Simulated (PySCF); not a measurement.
**Static response to an electric field**

4-formylbenzonitrile, C₈H₅NO.
Numbering: `[N:1]#[C:2][c:3]1[cH:4][cH:5][c:6]([CH:7]=[O:8])[cH:9][cH:10]1` (hydrogens: H11 on C4; H12 on C5; H13 on C7; H14 on C9; H15 on C10)

Geometry (GFN2-xTB, Å), atoms numbered from 1 in this order:
```
atom  x, y, z in Å
N1     4.0920    0.0234    0.6447
C2     2.9602    0.0177    0.4662
C3     1.5623    0.0101    0.2454
C4     0.8804    1.2178    0.0756
C5    -0.4809    1.2032   -0.1390
C6    -1.1753   -0.0077   -0.1867
C7    -2.6289   -0.0032   -0.4171
O8    -3.3001    0.9823   -0.5761
C9    -0.4873   -1.2096   -0.0165
C10    0.8752   -1.2055    0.1989
H11    1.4255    2.1491    0.1141
H12   -1.0356    2.1197   -0.2742
H13   -3.0804   -1.0150   -0.4346
H14   -1.0284   -2.1441   -0.0544
H15    1.4170   -2.1303    0.3319
```

Level: B3LYP/def2-SVPD (PySCF), static field, nuclei fixed, core orbitals frozen in the response. The polarisability tensor in these axes (au):

```
x   158.95  -3.74  16.76
y    -3.74  96.08  -2.75
z    16.76  -2.75  57.06
```

What are the eigenvalues, a third of the trace, and Δα (Δα² = ½Σ(αi − αj)² over the three pairs)?

Principal values 54.26, 95.92 and 161.89 au; mean 104.03 au = 15.42 Å³ = 17.15 × 10⁻⁴⁰ C²·m²/J; Δα = 94.00 au (90 % of the mean).

What is the dipole moment, and where does it point?

(-1.63, -1.78, -0.16) D, 2.42 D in size, pointing from the negative to the positive side. Measured along this direction, the outermost atoms are N1 at the negative end and H13 at the positive end.

What depolarisation ratio follows for Rayleigh scattering of linearly polarised light, taking the static tensor?

ρ = 3Δα²/(45ᾱ² + 4Δα²) = 26507.5/(486965 + 35343.3) = 0.0508.

Along which axes do the principal values lie, and how far do the nuclei extend along each?

Largest value along (0.99, -0.06, 0.16), where the nuclei span 7.54 Å; middle along (0.07, 1.00, -0.04), 4.44 Å; least along (-0.16, 0.05, 0.99), 0.00 Å. The response follows the extents in order.

Find the Langevin capture rate constant for H3O+ (19.018 u) meeting this molecule (131.037 u), k = 2.342 × 10⁻⁹ cm³/s × √(α in Å³ / reduced mass in u).

The reduced mass is 16.61 u, so k = 2.26 × 10⁻⁹ cm³/s. The formula leaves out the permanent dipole, which adds to the capture rate.

How large is μ²/3kT at 250 K beside α?

In Gaussian units μ²/3kT = 56.55 Å³ against 15.42 Å³, a ratio of 3.67; the Debye molar polarisation (4π/3)N_A(α + μ²/3kT) is 181.5 cm³/mol, leaving out the vibrational part.

Isolated species at its GFN2-xTB geometry (one conformer only).

The run behind these numbers computed excited states as well. Time: 35 s of wall time. Hardware: x86-64 server, one thread, on a shared host.
